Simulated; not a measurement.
Problem. Excited configurations of Np2+: one electron is placed in a higher orbital outside [Rn] 5f4. The ground configuration is [Rn] 5f5. Calculated with a radial shooting solver on a logarithmic mesh with Libxc functionals: scalar-relativistic Kohn-Sham, PBE, spin-polarised, spherical densities, point nucleus; open shells are filled with parallel spins first (spin-orbit coupling, left out, can overturn this in heavy ions). Excitation = E - E(ground); binding = E(ion) - E, where the ion is the core of charge +3; n* = 3/sqrt(2 binding) in atomic units, and the quantum defect is n - n*.

outer orbital  excitation (eV)  binding (eV)     n*  quantum defect  eigenvalue (eV)  <r> (bohr)
6d                       2.670        18.853  2.549           3.451          -14.890       2.670
6f                      13.598         7.924  3.931           2.069           -6.376       5.898
7p                       7.332        14.191  2.938           4.062          -11.947       4.280
7d                      12.297         9.226  3.643           3.357           -7.793       6.050
7f                      16.219         5.304  4.805           2.195           -4.426       10.05

Estimate the row for 7s.

Solution. excitation (eV) 2.080; binding (eV) 19.443; n* 2.510; quantum defect 4.490; eigenvalue (eV) -16.442; <r> (bohr) 3.388. The Delta-SCF ionisation energy is 21.522 eV (NIST Atomic Spectra Database: 19.7 eV, semi-empirical). Self-interaction in the functional shifts the binding energies and quantum defects, so they are the method's values and not measured ones. Open shells are spherical and high-spin; term and fine-structure splittings are not resolved. Spin-orbit splitting is averaged out at the scalar-relativistic level.

Run times: 8 timed runs behind this took 0.28 to 0.36 s of wall time each (median 0.3 s), on one thread (processor not recorded).
